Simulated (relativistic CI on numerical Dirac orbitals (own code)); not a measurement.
One change at a time: Lr93+

Base calculation: Dirac-Coulomb-Breit CI, separate exchange-only KLI orbitals for each configuration, model QED, unscaled Slater integrals.

Configurations in the expansion (outside the closed core 1s2): 2s²2p⁶, 2s²2p⁵3s, 2s²2p⁵3p, 2s²2p⁵3d, 2s2p⁶3s, 2s2p⁶3p, 2s²2p⁵4s, 2s2p⁶3d, 2s²2p⁵4p, 2s²2p⁵4d, 2s²2p⁵4f, 2s²2p⁴3s², 2s²2p⁴3s3p, 2s²2p⁵5s, 2s²2p⁴3s3d, 2s²2p⁵5p, 2s²2p⁴3p², 2s²2p⁵5d, 2s²2p⁵5f, 2s²2p⁵5g, 2s²2p⁴3p3d, 2s2p⁶4s, 2s2p⁵3s², 2s²2p⁴3d², 2s2p⁶4p, 2s2p⁶4d, 2s2p⁵3s3p, 2s2p⁶4f, 2s2p⁵3s3d, 2s2p⁵3p², 2s2p⁵3p3d, 2s2p⁶5s, 2s2p⁶5p, 2s2p⁶5d, 2s2p⁶5f, 2s2p⁶5g. Levels of other configurations are missing.

Variants: (1) only the first 3 configurations. Shifts of the energy above 2s²2p⁶ ¹S0, in eV, for the lowest level and the first level of each name with at least 55 % of one term (blank where a level changes its place among those of its configuration and J or its character, or is not in the variant):

```
        Level     Base  Δ(1)
   2s²2p⁶ ¹S0      0.0   0.0
2s²2p⁵3s ³P°2  15845.4  +0.4
2s²2p⁵3s ¹P°1  15860.0  +0.4
 2s²2p⁵3p ³D3  18064.5  -0.1
 2s²2p⁵3p ¹P1  18066.4  +0.2
 2s²2p⁵3p ³P2  18086.9  -0.1
 2s²2p⁵3p ¹S0  18180.6  +2.0
2s²2p⁵3d ³P°0  18309.4      
2s²2p⁵3d ³P°1  18322.5      
2s²2p⁵3d ³F°4  18706.5      
2s²2p⁵3d ³D°3  18734.4      
2s²2p⁵3d ¹P°1  18773.9      
2s²2p⁵3s ³P°0  22801.7  +0.1
2s²2p⁵3s ³P°1  22804.0  -0.5
```

At this charge energies of transitions that change n are usually good to better than 1 %, and those within a shell (Δn = 0) to a few per cent.

Ionisation energy from the two ground configurations alone: base 32367.8 eV. The NIST ASD value (theoretical) is 32400 eV.

LS names give the leading component of a level, which can be under half, so a name can repeat, a term be missing and a line seem to break the LS rules.

Cost: of two timed runs behind this, the shorter took 0.09 s of wall time and the longer 2.4 s, on one thread (processor not recorded).
